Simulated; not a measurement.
The numbers below are computed, except where a source is named.
All-electron atom: the iodine ion I20+ in [Ar] 3d10 4s1.5 4p3 5p0.5 (fractional occupations, a model configuration). Code: a radial shooting solver on a logarithmic mesh with Libxc functionals. Model: Dirac Kohn-Sham, XLYP, spin-unpolarised, spherical densities, point nucleus; open shells fill j = l - 1/2 first.

Normalised radial functions P(r) = r R(r) (large component), r in bohr:

r           5p1/2
0.004042   0.0162
0.005981   0.0290
0.008852   0.0521
0.0131     0.0920
0.01939    0.1564
0.02892    0.2479
0.0428     0.3385
0.06335    0.3545
0.09375    0.1781
0.1399    -0.2265
0.207     -0.5239
0.3063    -0.1770
0.4533     0.6136
0.6763     0.4188
1.001     -0.8612
1.481     -0.9458
2.192     -0.2036
3.27      -0.0059

5p1/2: eigenvalue -336.85 eV, 3 radial nodes at r = 0.114, 0.335, 0.773 bohr, <r> = 1.21 bohr, 90 % of the charge inside 1.69 bohr.

The run behind this took 0.18 s (wall time) on one thread (processor not recorded).
